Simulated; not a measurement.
Reactions of `[SiH3]C=C[SiH2]Cl`.

Isolated molecules relaxed with PBE0-D4/def2-TZVP; ΔE leaves out vibrations. CCSD(T)/CBS is the MP2 limit (def2-TZVPP, def2-QZVPP) plus CCSD(T) − MP2 in def2-TZVPP, frozen cores. This one scheme is used for every species. Double bonds are as drawn, so ΔE can hold a change between cis and trans. Functionals use def2-TZVPP. For Br, Ga, Ge outer-core shells are correlated without core-valence functions, which leaves a few kJ/mol of doubt a bond. Scalar relativity is left out up to krypton. One conformer a species, not always the lowest.

| reaction | HF/CBS(def2) (kcal/mol) | ωB97X-V (kcal/mol) | CCSD(T)/CBS(def2) (kcal/mol) |
| --- | --- | --- | --- |
| `[SiH3]/C=C\[SiH2]Cl` + `S[SiH2]Cl` → `Cl[SiH2]S[SiH2]Cl` + `C=C[SiH3]` | -17.0 | -16.9 | -17.3 |
| `[SiH3]/C=C\[SiH2]Cl` + H₂O → `O/C=C/[SiH3]` + `[SiH3]Cl` | 4.5 | 7.3 | 11.4 |
| `[SiH3]/C=C\[SiH2]Cl` + H₂O → `O/C=C/[SiH2]Cl` + SiH₄ | 3.9 | 5.9 | 10.0 |
| `[SiH3]/C=C\[SiH2]Cl` + `[OH][Al]([OH])[Br]` → `[OH][Al]([Br])[O][SiH3]` + `C=C[SiH2]Cl` | -36.5 | -28.2 | -28.4 |
| `[SiH3]/C=C\[SiH2]Cl` + `CC=N` → `C/C=N\[SiH2]Cl` + `C=C[SiH3]` | -16.0 | -12.7 | -12.4 |
| `[SiH3]/C=C\[SiH2]Cl` + `N[SiH2]F` → `F[SiH2]N[SiH2]Cl` + `C=C[SiH3]` | -20.9 | -17.0 | -17.2 |
| `[SiH3]/C=C\[SiH2]Cl` + `N=CF` → `F/C=N/[SiH3]` + `C=C[SiH2]Cl` | -18.8 | -14.2 | -13.9 |
| `[SiH3]/C=C\[SiH2]Cl` + `[OH][Ga]([OH])[OH]` → `[OH][Ga]([OH])[O][SiH3]` + `C=C[SiH2]Cl` | -34.5 | -26.4 | -26.4 |
| `[SiH3]/C=C\[SiH2]Cl` + `OB(O)[SiH3]` → `OB([SiH3])O[SiH3]` + `C=C[SiH2]Cl` | -32.6 | -26.6 | -26.6 |
| `[SiH3]/C=C\[SiH2]Cl` + `CC[NH][GeH3]` → `CC[N]([GeH3])[SiH2]Cl` + `C=C[SiH3]` | -20.3 | -19.6 | -20.2 |

Largest T1 diagnostic: 0.014, for `[OH][Ga]([OH])[OH]`.

Wall-clock times of runs on species here (3 to 16 atoms): PBE0-D4/def2-TZVPP single point (24 runs), 0.2 to 8 s each on 2 to 4 threads, plus one NVIDIA H100 GPU for one of the runs; PBE0-D4/def2-TZVP vibrational analysis (18 runs), 0.8 s to 2.8 min each on 2 to 4 threads, plus one NVIDIA H100 GPU for 2 of the runs. They ran on various AMD EPYC and Arm Neoverse processors (where recorded). Some hosts and some GPUs were shared, so the times are rough. The program was a development build.
